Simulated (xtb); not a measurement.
HO$_{4}$S, charge -1, singlet, geometry from GFN2-xTB (a state made from the parent by changing its charge). Base run: GFN2-xTB (xtb).

Geometry (Å):
```xyz
6

O     -0.6205     1.3423    -0.0671
S     -0.1354    -0.0278     0.0213
O      0.0218    -0.4917     1.3933
O     -0.7797    -0.9638    -0.8727
O      1.4369     0.0850    -0.5191
H      1.6993     0.6695     0.1835
```
Charge -1, spin multiplicity 1.
All else is at xtb's defaults.
Base energy -20.29468 Eh.

Each row names what was changed in the base input (with any setting that the change needs).

| change | ΔE vs base (kJ/mol) | HOMO-LUMO gap (eV) | SCF cycles |
|---|---|---|---|
| base | 0.00 | 8.59 | 11 |
| file = coord | 0.00 | 8.59 | 11 |
| alpb = dmf | … | … | 11 |
| etemp = 10000 | -4.79 | 8.60 | 11 |

Task: What belongs in the gaps?

Result: 
- alpb = dmf, ΔE vs base (kJ/mol): -240.7
- alpb = dmf, HOMO-LUMO gap (eV): 8.65

ALPB and GBSA are two models with their own fitted parameters for each solvent, which aren't always the measured dielectric constant.
